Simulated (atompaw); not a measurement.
**LDA (PW92) PAW (atompaw) dataset for Pb, scalar-relativistic all-electron reference.**

```json
{"Element": "lead (Pb)", "Generator": "atompaw 4.2.0.5", "Type": "PAW", "Functional": "LDA (PW92)", "Relativity": "scalar-relativistic", "Frozen core": "[Xe] 4f14", "Valence charge": "14", "Reference configuration": "5d10 6s1.5 6p2.5", "Partial waves": "6s (bound): rc 2.15 bohr; 6s channel at 0.75 Ry: rc 2.15 bohr; 6p (bound): rc 2.15 bohr; 6p channel at 0.95 Ry: rc 2.15 bohr; 5d (bound): rc 1.65 bohr; 5d channel at -0.8 Ry: rc 2.15 bohr", "Local potential": "troulliermartins scheme with l = 3 at 0 Ry, radius 1.55 bohr", "Core correction": "smooth core density matched at 2.15 bohr", "Augmentation charge": "sinc compensation charge, radius 2.05 bohr; PAW radius 2.15 bohr; waves and projectors: custom rrkj gramschmidtortho"}
```

All-electron outer shells of the reference configuration (LDA (PW92), scalar-relativistic, ld1.x):

```json
{"shell": "4f", "level (eV)": "-134.18", "outermost node (bohr)": "–", "outermost maximum (bohr)": "0.35"}
{"shell": "5p", "level (eV)": "-86.88", "outermost node (bohr)": "0.49", "outermost maximum (bohr)": "0.88"}
{"shell": "5d", "level (eV)": "-22.15", "outermost node (bohr)": "0.52", "outermost maximum (bohr)": "1.07"}
{"shell": "6s", "level (eV)": "-12.90", "outermost node (bohr)": "1.01", "outermost maximum (bohr)": "1.95"}
{"shell": "6p", "level (eV)": "-4.07", "outermost node (bohr)": "1.18", "outermost maximum (bohr)": "2.60"}
```

Results:

```json
{"Cutoffs needed": "40 Ry and 80 Ry (the cutoffs (Ry, on a coarse ladder) from which the occupation-weighted sum of valence levels, in a spherical-Bessel basis at the reference potential, stays within 10 and 1 mRy of its value at 400 Ry)", "Ghost test": "ghost states, extra bound levels that the all-electron valence spectrum of the same l lacks: s at -225.8 eV, p at -66.2 eV, d at -19.9 eV; a true bound ghost makes a file unfit for plane-wave use (spherical-Bessel basis up to 400 Ry, 20 bohr box)", "Lowest eigenvalue of the overlap operator": "0.21 (s channel)", "Overlap eigenvalues printed by atompaw (projector basis)": "0.0404, 0.784, 1.6, 10.9, 69, 8.25e+05", "Share of each valence orbital outside the PAW sphere": "6s 52 %, 6p 82 %, 5d 7 %"}
```

Generation and tests took about 13 s on one core of a shared server CPU.
